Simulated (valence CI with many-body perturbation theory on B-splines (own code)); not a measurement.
**E1 transitions of Ra LVI**

Computed by configuration interaction combined with many-body perturbation theory (CI+MBPT): five valence electrons over a frozen Dirac-Fock core [Ar] 3d10, radial functions for each j: 11 s, 11 p, 10 d, 8 f, 5 g, 2 h, with the one-electron correlation potential Σ1, the two-electron term Σ2, the three-electron term Σ3, Breit, model QED; selected CI, second order for the rest, scaled by the run's own slope (own B-spline code, finite nucleus).

No measured spectrum was set against this ion. As an estimate, large intervals hold to a few tenths of a per cent, small ones and those within an open d or f shell to about a per cent. Among the levels kept, up to 2100 cm⁻¹ of a level comes from second order outside the variational space, and about a tenth of that is noise between levels of different J, which matters for small intervals.

Lines 201 to 250 of 578 in falling wavelength, among levels below 930.84 eV, chosen from the strongest by gf and those to the six lowest levels. Wavelengths and rates use the calculated energies. Electric multipoles are in the length gauge, E1 and E2 with the static RPA response of the core. Weak lines are less certain than strong ones. Lines between different terms over intervals too small for the method are left out, as are lines whose strength nearly cancels. Where a level lies close to another of its J and parity, the split of strength between their lines is uncertain. The highest levels of a list are the least certain.

Levels are named by their leading jj configuration (3d3/2^4 stands for four electrons in 3d with j = 3/2), which in mixed levels can hold well under half, so a name can repeat and another be missing. Letters in brackets count levels of one name in rising energy.

```csv
λ vac (Å),Upper,Lower,A (s⁻¹),log gf,Branch %
46.84,(4s 4p1/2^2 4d3/2 4d5/2) J=5/2 [a],(4s 4p1/2^2 4p3/2 4d3/2) J=3/2 [a],2.60e+11,-0.29,53.3
46.82,(4s^2 4p1/2 4d3/2 4d5/2) J=3/2 [b],(4s^2 4p1/2 4p3/2 4d3/2) J=1/2 [b],2.56e+11,-0.47,4.6
46.82,(4s^2 4p1/2 4p3/2 4d5/2) J=5/2 [a],(4s^2 4p1/2 4p3/2^2) J=3/2,9.73e+10,-0.72,26.0
46.80,(4s 4p1/2^2 4p3/2 4d5/2) J=1/2,(4s 4p1/2^2 4p3/2^2) J=1/2,6.36e+11,-0.38,84.2
46.75,(4s^2 4p1/2 4d3/2 4d5/2) J=5/2,(4s^2 4p1/2 4p3/2 4d3/2) J=5/2 [a],2.84e+11,-0.25,45.2
46.75,(4s 4p1/2^2 4d5/2^2) J=9/2,(4s 4p1/2^2 4p3/2 4d5/2) J=7/2 [a],6.45e+11,0.32,43.0
46.69,(4s 4p1/2^2 4d5/2^2) J=1/2,(4s 4p1/2^2 4p3/2 4d5/2) J=1/2,3.22e+11,-0.68,27.0
46.69,(4s 4p1/2^2 4d3/2 4d5/2) J=5/2 [a],(4s 4p1/2^2 4p3/2 4d3/2) J=5/2 [a],1.16e+11,-0.64,23.7
46.62,(4s^2 4p1/2 4d3/2 4d5/2) J=3/2 [b],(4s^2 4p1/2 4p3/2 4d3/2) J=3/2 [b],2.03e+11,-0.58,3.6
46.56,(4s 4p1/2^2 4p3/2 4d5/2) J=3/2 [b],(4s 4p1/2^2 4p3/2^2) J=3/2,7.88e+10,-0.99,4.1
46.52,(4s^2 4p1/2 4d5/2^2) J=1/2,(4s^2 4p1/2 4p3/2 4d5/2) J=3/2 [b],8.95e+11,-0.24,71.1
46.47,(4s 4p1/2 4p3/2^2 4d5/2) J=3/2 [a],(4s 4p1/2 4p3/2^3) J=3/2 [a],2.88e+11,-0.43,16.3
46.42,(4s 4p1/2 4p3/2^2 4d5/2) J=3/2 [d],(4s 4p1/2 4p3/2^3) J=3/2 [b],5.55e+11,-0.14,14.0
46.41,(4s^2 4p1/2 4p3/2 4d5/2) J=3/2 [b],(4s^2 4p1/2 4p3/2^2) J=1/2,5.82e+11,-0.12,79.5
46.38,(4s 4p1/2 4p3/2^2 4d5/2) J=1/2 [c],(4s 4p1/2 4p3/2^3) J=3/2 [b],3.97e+11,-0.59,11.6
46.30,(4s^2 4p1/2 4d3/2 4d5/2) J=3/2 [a],(4s^2 4p1/2 4p3/2 4d3/2) J=1/2 [a],1.73e+11,-0.65,23.1
46.30,(4s 4p1/2^2 4d3/2 4d5/2) J=3/2 [a],(4s 4p1/2^2 4p3/2 4d3/2) J=1/2 [a],3.41e+11,-0.36,54.9
46.29,(4s^2 4p1/2 4d3/2 4d5/2) J=3/2 [a],(4s^2 4p1/2 4p3/2 4d3/2) J=3/2 [a],3.97e+11,-0.29,52.9
46.25,(4s 4p1/2^2 4d3/2 4d5/2) J=3/2 [a],(4s 4p1/2^2 4p3/2 4d3/2) J=3/2 [a],1.76e+11,-0.65,28.3
46.22,(4s 4p1/2^2 4p3/2 4d5/2) J=3/2 [b],(4s 4p1/2^2 4p3/2^2) J=1/2,4.82e+11,-0.21,24.9
46.21,(4s 4p1/2 4p3/2^2 4d5/2) J=5/2 [c],(4s 4p1/2 4p3/2^3) J=5/2,2.63e+11,-0.30,10.1
46.19,(4s 4p1/2 4p3/2^2 4d5/2) J=3/2 [d],(4s 4p1/2 4p3/2^3) J=1/2,1.29e+11,-0.78,3.2
46.15,(4s 4p1/2 4p3/2^2 4d5/2) J=1/2 [c],(4s 4p1/2 4p3/2^3) J=1/2,5.44e+11,-0.46,15.9
46.12,(4s^2 4p1/2 4d3/2 4d5/2) J=3/2 [a],(4s^2 4p1/2 4p3/2 4d3/2) J=5/2 [a],8.61e+10,-0.96,11.5
46.09,(4s 4p1/2^2 4d5/2^2) J=7/2,(4s 4p1/2^2 4p3/2 4d5/2) J=7/2 [b],1.88e+11,-0.32,11.7
46.08,(4s^2 4p1/2 4p3/2 4d5/2) J=1/2,(4s^2 4p1/2 4p3/2^2) J=1/2,7.97e+11,-0.29,85.0
46.05,(4s 4p1/2^2 4d5/2^2) J=5/2,(4s 4p1/2^2 4p3/2 4d5/2) J=3/2 [a],7.95e+10,-0.82,5.4
46.04,(4s 4p1/2^2 4p3/2 4d5/2) J=5/2 [b],(4s 4p1/2^2 4p3/2^2) J=3/2,9.88e+11,0.28,44.0
46.01,(4s^2 4p1/2 4d3/2 4d5/2) J=1/2,(4s^2 4p1/2 4p3/2 4d3/2) J=1/2 [a],5.74e+11,-0.44,74.0
46.00,(4s^2 4p1/2 4d3/2 4d5/2) J=1/2,(4s^2 4p1/2 4p3/2 4d3/2) J=3/2 [a],1.64e+11,-0.98,21.2
45.97,(4s^2 4p1/2 4p3/2 4f5/2) J=5/2 [c],(4s^2 4p1/2 4p3/2 4d3/2) J=3/2 [b],4.78e+11,-0.04,22.2
45.96,(4s 4p1/2^2 4p3/2 4d5/2) J=7/2 [a],(4s 4p1/2^2 4p3/2^2) J=5/2,5.96e+11,0.18,81.4
45.90,(4s 4p1/2^2 4d5/2^2) J=5/2,(4s 4p1/2^2 4p3/2 4d5/2) J=7/2 [a],8.03e+10,-0.82,5.5
45.90,(4s 4p1/2 4p3/2^2 4d5/2) J=5/2 [b],(4s 4p1/2 4p3/2^3) J=3/2 [a],2.65e+11,-0.30,11.2
45.85,(4s 4p1/2 4p3/2^2 4d5/2) J=5/2 [d],(4s 4p1/2 4p3/2^3) J=5/2,1.10e+11,-0.68,6.8
45.82,(4s 4p1/2^2 4p3/2 4d5/2) J=3/2 [a],(4s 4p1/2^2 4p3/2^2) J=5/2,9.33e+10,-0.93,15.9
45.70,(4s^2 4p1/2 4p3/2 4f5/2) J=3/2 [b],(4s^2 4p1/2 4p3/2 4d3/2) J=1/2 [b],2.79e+11,-0.46,24.8
45.68,(4s^2 4p1/2 4p3/2 4d5/2) J=5/2 [b],(4s^2 4p1/2 4p3/2^2) J=5/2,2.12e+11,-0.40,14.2
45.47,(4s^2 4p1/2 4p3/2 4d5/2) J=7/2 [b],(4s^2 4p1/2 4p3/2^2) J=5/2,1.07e+12,0.42,100.0
45.46,(4s^2 4p1/2 4p3/2 4f7/2) J=7/2 [a],(4s^2 4p1/2 4p3/2 4d3/2) J=5/2 [b],2.27e+11,-0.25,29.7
45.45,(4s 4p1/2^2 4p3/2 4f5/2) J=3/2 [a],(4s 4p1/2^2 4p3/2 4d3/2) J=3/2 [b],1.09e+11,-0.87,13.7
45.43,(4s^2 4p1/2 4p3/2 4f5/2) J=1/2,(4s^2 4p1/2 4p3/2 4d3/2) J=1/2 [b],2.54e+11,-0.80,54.6
45.21,(4s 4p1/2 4p3/2^2 4d5/2) J=5/2 [f],(4s 4p1/2 4p3/2^3) J=3/2 [b],1.29e+12,0.37,29.0
45.10,(4s 4p1/2^2 4d5/2^2) J=3/2,(4s 4p1/2^2 4p3/2 4d5/2) J=3/2 [a],2.93e+11,-0.45,23.9
45.04,(4s^2 4p3/2^2 4d5/2) J=3/2,(4s^2 4p3/2^3) J=3/2,1.25e+12,0.18,95.4
44.98,(4s^2 4p1/2 4d5/2^2) J=7/2,(4s^2 4p1/2 4p3/2 4d5/2) J=5/2 [a],5.25e+10,-0.89,2.9
44.96,(4s 4p1/2 4p3/2^2 4d5/2) J=3/2 [b],(4s 4p1/2 4p3/2^3) J=3/2 [a],7.57e+11,-0.04,33.2
44.94,(4s^2 4p3/2 4d3/2^2) J=3/2 [a],(4s 4p1/2 4p3/2^3) J=3/2 [b],1.68e+11,-0.69,1.9
44.93,(4s^2 4p1/2 4d5/2^2) J=3/2,(4s^2 4p1/2 4p3/2 4d5/2) J=5/2 [a],1.07e+11,-0.89,6.9
44.93,(4s^2 4p1/2 4d5/2^2) J=5/2,(4s^2 4p1/2 4p3/2 4d5/2) J=5/2 [a],5.01e+11,-0.04,41.6
```

Question: How does gf follow from A for the line at 46.08 Å?

Answer: gf = 1.4992 × (2J+1)_upper × A / σ², with σ = 2170168 cm⁻¹ and 2J+1 = 2: gf = 0.507.

Cost: a run of the calculation behind this needed 5.4 min (wall time) on one thread of Arm Neoverse V1. The host was shared with other jobs.
